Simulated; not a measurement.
Problem. All-electron atom: neutral lawrencium in [Rn] 5f14 7s2 7p1. Method: Dirac Kohn-Sham, BLYP, spin-unpolarised, spherical densities, finite nucleus; open shells fill j = l - 1/2 first; Fermi nuclear charge, rms radius 5.95 fm (estimated from 0.836 A^(1/3) + 0.57 fm); computed with a radial shooting solver on a logarithmic mesh with Libxc functionals.

Spin-orbit splittings of the eigenvalues, e(l+1/2) - e(l-1/2), with zeta = 2 splitting/(2l+1) and mean radii in bohr:

shell  occ.  splitting (eV)  zeta (eV)  <r> j=l-1/2  <r> j=l+1/2
2p        6            6832       4554      0.03732      0.04918
3p        6            1620       1080       0.1149       0.1361
3d       10           303.6      121.4       0.1165       0.1225
4p        6           445.5      297.0       0.2620       0.3018
4d       10           77.61      31.05       0.2947       0.3059
4f       14               ?          ?       0.2873       0.2926
5p        6           118.5      78.98       0.5498       0.6329
5d       10           17.34      6.934       0.6867       0.7147
5f       14           2.653     0.7580       0.9770        1.013
6p        6           18.42      12.28        1.302        1.589
6d        0          0.7575     0.3030        2.774        3.091
7p        1           1.004     0.6691        4.527        5.820

Estimate the 4f splitting.

Solution. 21.94 eV (zeta = 6.268 eV).

Cost: the run behind this took 0.23 s on one thread (processor not recorded).
